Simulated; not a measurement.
He II, 1 electrons, occupied as 1s0.75 2p0.25 (fractional occupations, a model configuration). Method: scalar-relativistic Kohn-Sham, PBEsol, spin-polarised, spherical densities, point nucleus; open shells are filled with parallel spins first; computed with a radial shooting solver on a logarithmic mesh with Libxc functionals.

Unscreened Slater integrals over Kohn-Sham orbitals (eV). They are taken over the spin-up orbitals. Empty in this configuration: 2s.

F0(2p,2p): 7.9041
F2(2p,2p): 3.7456
F0(2p,1s): 10.850
G1(2p,1s): 1.6381
F0(2p,2s): 7.4208
G1(2p,2s): 4.4112
F0(1s,1s): 34.359
F0(1s,2s): 9.9014
G0(1s,2s): 0.85148
F0(2s,2s): 7.1009

Derived for the open shells (J is the average intra-shell exchange parameter used in DFT+U). 2p: J = F2/5 = 0.7491 eV.

The calculation behind this took 0.07 s of wall time on one thread (processor not recorded).
